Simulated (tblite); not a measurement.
Species: C4H15NSSi2.
Atom-mapped SMILES: `[CH3:1][CH2:2][Si@@H:3]([S:4][SiH3:5])[N:6]([CH3:7])[CH3:8]` (hydrogens: H9, H10, H11 on C1; H12, H13 on C2; H14 on Si3; H15, H16, H17 on Si5; H18, H19, H20 on C7; H21, H22, H23 on C8)

Computed with GFN2-xTB (tblite), gas phase: L-BFGS steps from a force-field or distance-geometry start until the largest atomic force falls under 0.01 eV/Å.

The end geometry, which sets the zero of energy:
```
atom  x, y, z in Å
C1     -1.3709   -2.5452   -0.2591
C2     -1.4420   -1.0351   -0.0678
Si3    -0.0355   -0.1038   -0.9415
S4     -0.6961    1.8291   -1.6553
Si5    -1.6427    2.7165    0.0436
N6      1.2415    0.1817    0.1736
C7      1.7015   -0.8380    1.0873
C8      2.2690    1.1608   -0.1029
H9     -1.4253   -2.7976   -1.3149
H10    -0.4396   -2.9473    0.1332
H11    -2.1963   -3.0387    0.2516
H12    -2.3960   -0.6849   -0.4633
H13    -1.4461   -0.8038    0.9990
H14     0.3150   -0.7544   -2.2105
H15    -2.8342    1.9463    0.3845
H16    -0.7135    2.7378    1.1669
H17    -1.9743    4.0513   -0.4241
H18     0.8930   -1.5236    1.3190
H19     2.0442   -0.3715    2.0146
H20     2.5349   -1.4102    0.6638
H21     2.5835    1.6385    0.8284
H22     1.8779    1.9188   -0.7756
H23     3.1474    0.7003   -0.5674
```

**Question.** These geometries come from the run, each turned onto the end geometry. Order them by energy, lowest first.
A.
```
atom  x, y, z in Å
C1     -1.6605   -2.3668    0.3062
C2     -1.6805   -0.9963   -0.3950
Si3     0.0170   -0.2302   -0.8169
S4     -0.5015    1.7105   -1.5977
Si5    -1.5320    2.8110   -0.0763
N6      1.3119   -0.0748    0.3321
C7      2.2736   -1.1719    0.4732
C8      1.9557    1.2380    0.3847
H9     -0.6791   -2.8407    0.2191
H10    -1.9146   -2.2697    1.3608
H11    -2.3936   -3.0510   -0.1149
H12    -2.1400   -1.0661   -1.3890
H13    -2.3012   -0.2935    0.1698
H14     0.5861   -0.8914   -1.9926
H15    -2.3903    1.8958    0.6713
H16    -0.6068    3.4737    0.8504
H17    -2.3076    3.7759   -0.8401
H18     2.0252   -2.0313   -0.1558
H19     2.3247   -1.5207    1.5102
H20     3.2715   -0.8273    0.1845
H21     2.7826    1.2300    1.0966
H22     1.2185    1.9730    0.7008
H23     2.3364    1.5508   -0.5981
```
B.
```
atom  x, y, z in Å
C1     -1.2878   -2.3118    0.3530
C2     -1.5842   -0.9795   -0.3249
Si3    -0.0484   -0.1235   -1.0436
S4     -0.5657    1.8633   -1.7257
Si5    -1.5361    2.9032   -0.1399
N6      1.1996   -0.0685    0.1406
C7      1.9625   -1.2699    0.3938
C8      1.9352    1.1319    0.4758
H9     -0.6924   -2.9509   -0.2967
H10    -0.7350   -2.1546    1.2788
H11    -2.2094   -2.8321    0.6044
H12    -2.2869   -1.1334   -1.1439
H13    -2.0923   -0.3363    0.3958
H14     0.3177   -0.7002   -2.3328
H15    -2.3680    2.0000    0.6500
H16    -0.5121    3.5079    0.7130
H17    -2.3549    3.8964   -0.8189
H18     1.3809   -2.1403    0.1130
H19     2.2130   -1.3369    1.4550
H20     2.8931   -1.2821   -0.1804
H21     2.3858    1.0294    1.4672
H22     1.2514    1.9755    0.4989
H23     2.7292    1.3395   -0.2491
```
C.
```
atom  x, y, z in Å
C1     -1.3474   -2.4564    0.1662
C2     -1.5557   -0.9842   -0.1720
Si3    -0.0730   -0.1365   -1.0153
S4     -0.6318    1.8367   -1.7014
Si5    -1.5450    2.8240   -0.0404
N6      1.2683    0.0312    0.0415
C7      1.9147   -1.1384    0.5870
C8      2.0535    1.2302    0.2240
H9     -0.9765   -3.0038   -0.6972
H10    -0.6350   -2.5733    0.9784
H11    -2.2860   -2.9115    0.4766
H12    -2.4107   -0.9069   -0.8470
H13    -1.8293   -0.4452    0.7388
H14     0.2186   -0.7839   -2.3011
H15    -2.6958    2.0468    0.4005
H16    -0.5960    2.9974    1.0557
H17    -1.9263    4.1014   -0.6187
H18     1.4239   -2.0387    0.2348
H19     1.8859   -1.1205    1.6797
H20     2.9611   -1.1808    0.2738
H21     2.1161    1.4825    1.2871
H22     1.5918    2.0594   -0.3042
H23     3.0700    1.0975   -0.1638
```
D.
```
atom  x, y, z in Å
C1     -1.4232   -2.5133   -0.0678
C2     -1.4756   -0.9895   -0.0937
Si3    -0.0122   -0.1407   -0.9680
S4     -0.6784    1.7705   -1.7218
Si5    -1.6350    2.6531   -0.0247
N6      1.2561    0.1651    0.1532
C7      1.8456   -0.9327    0.8825
C8      2.1777    1.2725    0.0256
H9     -1.3593   -2.9122   -1.0771
H10    -0.5608   -2.8681    0.4917
H11    -2.3173   -2.9163    0.4058
H12    -2.3976   -0.6960   -0.6004
H13    -1.5590   -0.6146    0.9299
H14     0.3684   -0.8219   -2.2109
H15    -3.0045    2.1513    0.0327
H16    -0.8987    2.3052    1.1860
H17    -1.5933    4.0813   -0.2976
H18     1.1146   -1.7232    1.0182
H19     2.1780   -0.5891    1.8651
H20     2.7142   -1.3444    0.3537
H21     2.4372    1.6438    1.0224
H22     1.7161    2.0766   -0.5439
H23     3.1026    0.9697   -0.4777
```
E.
```
atom  x, y, z in Å
C1     -1.3634   -2.5421   -0.2338
C2     -1.4341   -1.0311   -0.0494
Si3    -0.0346   -0.1110   -0.9472
S4     -0.6758    1.8283   -1.6631
Si5    -1.6608    2.7084    0.0194
N6      1.2457    0.1761    0.1635
C7      1.7173   -0.8515    1.0613
C8      2.2550    1.1798   -0.0901
H9     -1.4947   -2.8010   -1.2808
H10    -0.4016   -2.9346    0.0868
H11    -2.1434   -3.0394    0.3407
H12    -2.3967   -0.6891   -0.4297
H13    -1.4192   -0.7878    1.0152
H14     0.3157   -0.7741   -2.2090
H15    -2.9566    2.0627    0.2062
H16    -0.8378    2.5475    1.2118
H17    -1.7986    4.1019   -0.3702
H18     0.9076   -1.5287    1.3126
H19     2.0898   -0.3924    1.9801
H20     2.5331   -1.4333    0.6177
H21     2.5441    1.6549    0.8506
H22     1.8551    1.9366   -0.7587
H23     3.1493    0.7469   -0.5509
```

**Answer.** E (0.004 eV), D (0.030 eV), C (0.067 eV), B (0.147 eV), A (0.531 eV).

In the order of the answer:

```
step  E above end (eV)  largest force (eV/Å)  rms force component (eV/Å)  rms distance from end (Å)  rms bond change (Å)  bond most changed (Å)
 243             0.004                  0.03                       0.010                      0.091                0.001          S4–Si5 +0.001
 195             0.030                  0.07                       0.022                      0.276                0.002          C2–Si3 +0.005
 130             0.067                  0.06                       0.022                      0.554                0.002          C2–Si3 +0.005
  51             0.147                  0.22                       0.052                      0.848                0.003         Si3–H14 -0.009
  10             0.531                  0.34                       0.119                      1.025                0.009           N6–C7 +0.021
```

The cost below is that of the whole relaxation. On one thread of an Arm Neoverse V1, no GPU, shared host, this took 3.4 s of wall time.
